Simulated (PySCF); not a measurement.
# Rn: excitation energy

Rn [Rn] (1S) → Rn [Xe] 4f14 5d10 6s1 6p6 7p1 (3P), as a difference of total energies. Calculation: PySCF 2.14, in aug-cc-pwCVDZ-PP with ECP60MDF (6s5p4d1f, 48 functions); scalar relativity through the core potential. Correlated levels: valence: 5s2 5p6 5d10 frozen; valence and next inner shell: nothing frozen outside the core potential. The calculations carry no spin-orbit coupling.

| method | excitation energy (cm⁻¹) |
| --- | --- |
| UHF | 211720 |
| LDA | 196520 |
| PBE | 193490 |
| PBE0 | 199970 |
| r2SCAN | 198640 |
| HSE06 | 199350 |
| LC-wPBE | 206210 |
| BP86 | 194170 |
| TPSS | 195020 |
| MP2 (valence) | 200920 |
| SCS-MP2 (valence) | 198700 |
| MP2 (valence and next inner shell) | 196370 |
| SCS-MP2 (valence and next inner shell) | 194680 |

The upper state lies above the first ionisation limit, where it may autoionise and the basis confines it. A Rydberg-like electron needs more diffuse functions than a valence basis has.

The promoted electron is Rydberg-like, and one or two diffuse shells describe it only roughly, which tends to raise the upper state.
